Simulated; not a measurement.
# AlSi34H36 nanodot (central Si replaced) (charge 0, multiplicity 2)

Method: PBE-D3(BJ)/def2-SVP run with an electronic-structure code.

```
Quantity                                        Value
--------------------------------------  -------------
highest occupied spin orbital                -5.62 eV
dipole moment                                  0.88 D
vertical electron affinity (Delta-SCF)        3.73 eV
total energy                            -274815.20 eV
```

Bonds (Å): Al1–Si2 2.422, Al1–Si3 2.499, Al1–Si4 2.501, Al1–Si5 2.421, Si2–Si6 2.351, Si2–Si8 2.350, Si2–Si11 2.350, Si3–Si7 2.346, Si3–Si9 2.380, Si3–Si12 2.346, Si4–Si10 2.346, Si4–Si14 2.380, Si4–Si15 2.346, Si5–Si13 2.350, Si5–Si16 2.350, Si5–Si17 2.351, Si6–Si18 2.359, Si6–Si20 2.359, Si6–H36 1.513, Si7–Si18 2.360, Si7–Si21 2.355, Si7–H37 1.513, Si8–Si19 2.356, Si8–Si22 2.364, Si8–H38 1.512, Si9–Si19 2.356, Si9–Si23 2.356, Si9–H39 1.518, Si10–Si20 2.360, Si10–Si21 2.355, Si10–H40 1.513, Si11–Si24 2.356, Si11–Si25 2.364, Si11–H41 1.512, Si12–Si26 2.355, Si12–Si27 2.360, Si12–H42 1.513, Si13–Si22 2.364, Si13–Si23 2.356, Si13–H43 1.512, Si14–Si24 2.356, Si14–Si28 2.356, Si14–H44 1.518, Si15–Si26 2.355, Si15–Si29 2.360, Si15–H45 1.513, Si16–Si25 2.364, Si16–Si28 2.356, Si16–H46 1.512, Si17–Si27 2.359, Si17–Si29 2.359, Si17–H47 1.513, Si18–Si30 2.355, Si18–H48 1.513, Si19–Si30 2.355, Si19–H49 1.513, Si20–Si31 2.356, Si20–H50 1.513, Si21–Si32 2.361, Si21–H51 1.512, Si22–Si33 2.357, Si22–H52 1.513, Si23–Si34 2.355, Si23–H53 1.513, Si24–Si31 2.355, Si24–H54 1.513, Si25–Si33 2.357, Si25–H55 1.513, Si26–Si32 2.361, Si26–H56 1.512, Si27–Si34 2.356, Si27–H57 1.513, Si28–Si35 2.356, Si28–H58 1.513, Si29–Si35 2.355, Si29–H59 1.513, Si30–H60 1.509, Si30–H61 1.510, Si31–H62 1.509, Si31–H63 1.509, Si32–H64 1.510, Si32–H65 1.510, Si33–H66 1.510, Si33–H67 1.510, Si34–H68 1.509, Si34–H69 1.509, Si35–H70 1.510, Si35–H71 1.509. Angles (°): Si2–Al1–Si3 111.0, Si2–Al1–Si4 110.9, Si2–Al1–Si5 117.1, Si3–Al1–Si4 93.7, Si3–Al1–Si5 110.9, Si4–Al1–Si5 110.9, Al1–Si2–Si6 109.9, Al1–Si2–Si8 105.1, Al1–Si2–Si11 105.2, Si6–Si2–Si8 112.6, Si6–Si2–Si11 112.6, Si8–Si2–Si11 110.8, Al1–Si3–Si7 113.3, Al1–Si3–Si9 97.8, Al1–Si3–Si12 113.3, Si7–Si3–Si9 108.8, Si7–Si3–Si12 113.5, Si9–Si3–Si12 108.9, Al1–Si4–Si10 113.3, Al1–Si4–Si14 97.8, Al1–Si4–Si15 113.2, Si10–Si4–Si14 108.9, Si10–Si4–Si15 113.5, Si14–Si4–Si15 108.8, Al1–Si5–Si13 105.2, Al1–Si5–Si16 105.2, Al1–Si5–Si17 109.9, Si13–Si5–Si16 110.8, Si13–Si5–Si17 112.6, Si16–Si5–Si17 112.6, Si2–Si6–Si18 110.5, Si2–Si6–Si20 110.4, Si2–Si6–H36 111.7, Si18–Si6–Si20 108.2, Si18–Si6–H36 107.9, Si20–Si6–H36 108.0, Si3–Si7–Si18 110.1, Si3–Si7–Si21 107.5, Si3–Si7–H37 108.2, Si18–Si7–Si21 111.6, Si18–Si7–H37 109.6, Si21–Si7–H37 109.7, Si2–Si8–Si19 107.2, Si2–Si8–Si22 109.7, Si2–Si8–H38 112.7, Si19–Si8–Si22 109.5, Si19–Si8–H38 109.3, Si22–Si8–H38 108.3, Si3–Si9–Si19 113.4, Si3–Si9–Si23 113.4, Si3–Si9–H39 102.9, Si19–Si9–Si23 110.0, Si19–Si9–H39 108.4, Si23–Si9–H39 108.4, Si4–Si10–Si20 110.1, Si4–Si10–Si21 107.5, Si4–Si10–H40 108.2, Si20–Si10–Si21 111.6, Si20–Si10–H40 109.7, Si21–Si10–H40 109.7, Si2–Si11–Si24 107.2, Si2–Si11–Si25 109.7, Si2–Si11–H41 112.8, Si24–Si11–Si25 109.4, Si24–Si11–H41 109.4, Si25–Si11–H41 108.3, Si3–Si12–Si26 107.5, Si3–Si12–Si27 110.1, Si3–Si12–H42 108.2, Si26–Si12–Si27 111.6, Si26–Si12–H42 109.7, Si27–Si12–H42 109.7, Si5–Si13–Si22 109.7, Si5–Si13–Si23 107.2, Si5–Si13–H43 112.7, Si22–Si13–Si23 109.4, Si22–Si13–H43 108.3, Si23–Si13–H43 109.4, Si4–Si14–Si24 113.4, Si4–Si14–Si28 113.4, Si4–Si14–H44 102.9, Si24–Si14–Si28 110.0, Si24–Si14–H44 108.4, Si28–Si14–H44 108.4, Si4–Si15–Si26 107.5, Si4–Si15–Si29 110.1, Si4–Si15–H45 108.2, Si26–Si15–Si29 111.6, Si26–Si15–H45 109.7, Si29–Si15–H45 109.6, Si5–Si16–Si25 109.7, Si5–Si16–Si28 107.2, Si5–Si16–H46 112.7, Si25–Si16–Si28 109.5, Si25–Si16–H46 108.4, Si28–Si16–H46 109.4, Si5–Si17–Si27 110.5, Si5–Si17–Si29 110.5, Si5–Si17–H47 111.7, Si27–Si17–Si29 108.2, Si27–Si17–H47 108.0, Si29–Si17–H47 107.9, Si6–Si18–Si7 111.1, Si6–Si18–Si30 109.4, Si6–Si18–H48 108.5, Si7–Si18–Si30 110.0, Si7–Si18–H48 107.8, Si30–Si18–H48 110.0, Si8–Si19–Si9 109.4, Si8–Si19–Si30 111.6, Si8–Si19–H49 109.6, Si9–Si19–Si30 109.3, Si9–Si19–H49 106.6, Si30–Si19–H49 110.2, Si6–Si20–Si10 111.1, Si6–Si20–Si31 109.4, Si6–Si20–H50 108.5, Si10–Si20–Si31 110.0, Si10–Si20–H50 107.8, Si31–Si20–H50 110.0, Si7–Si21–Si10 106.7, Si7–Si21–Si32 110.0, Si7–Si21–H51 110.2, Si10–Si21–Si32 109.9, Si10–Si21–H51 110.1, Si32–Si21–H51 110.0, Si8–Si22–Si13 113.1, Si8–Si22–Si33 109.2, Si8–Si22–H52 107.9, Si13–Si22–Si33 109.2, Si13–Si22–H52 107.8, Si33–Si22–H52 109.6, Si9–Si23–Si13 109.4, Si9–Si23–Si34 109.3, Si9–Si23–H53 106.6, Si13–Si23–Si34 111.6, Si13–Si23–H53 109.6, Si34–Si23–H53 110.2, Si11–Si24–Si14 109.4, Si11–Si24–Si31 111.6, Si11–Si24–H54 109.6, Si14–Si24–Si31 109.3, Si14–Si24–H54 106.6, Si31–Si24–H54 110.2, Si11–Si25–Si16 113.1, Si11–Si25–Si33 109.2, Si11–Si25–H55 107.8, Si16–Si25–Si33 109.2, Si16–Si25–H55 107.9, Si33–Si25–H55 109.6, Si12–Si26–Si15 106.7, Si12–Si26–Si32 110.0, Si12–Si26–H56 110.1, Si15–Si26–Si32 110.0, Si15–Si26–H56 110.1, Si32–Si26–H56 110.0, Si12–Si27–Si17 111.0, Si12–Si27–Si34 110.0, Si12–Si27–H57 107.8, Si17–Si27–Si34 109.4, Si17–Si27–H57 108.5, Si34–Si27–H57 110.0, Si14–Si28–Si16 109.4, Si14–Si28–Si35 109.3, Si14–Si28–H58 106.6, Si16–Si28–Si35 111.6, Si16–Si28–H58 109.6, Si35–Si28–H58 110.2, Si15–Si29–Si17 111.0, Si15–Si29–Si35 110.0, Si15–Si29–H59 107.8, Si17–Si29–Si35 109.4, Si17–Si29–H59 108.5, Si35–Si29–H59 110.0, Si18–Si30–Si19 108.5, Si18–Si30–H60 110.6, Si18–Si30–H61 109.5, Si19–Si30–H60 109.8, Si19–Si30–H61 110.0, H60–Si30–H61 108.4, Si20–Si31–Si24 108.5, Si20–Si31–H62 110.5, Si20–Si31–H63 109.5, Si24–Si31–H62 109.8, Si24–Si31–H63 110.1, H62–Si31–H63 108.4, Si21–Si32–Si26 111.3, Si21–Si32–H64 109.3, Si21–Si32–H65 109.4, Si26–Si32–H64 109.4, Si26–Si32–H65 109.3, H64–Si32–H65 108.1, Si22–Si33–Si25 108.6, Si22–Si33–H66 109.9, Si22–Si33–H67 110.0, Si25–Si33–H66 110.0, Si25–Si33–H67 109.9, H66–Si33–H67 108.4, Si23–Si34–Si27 108.5, Si23–Si34–H68 110.1, Si23–Si34–H69 109.8, Si27–Si34–H68 109.5, Si27–Si34–H69 110.5, H68–Si34–H69 108.4, Si28–Si35–Si29 108.5, Si28–Si35–H70 110.0, Si28–Si35–H71 109.8, Si29–Si35–H70 109.5, Si29–Si35–H71 110.6, H70–Si35–H71 108.4.
Charge 0, spin multiplicity 2.
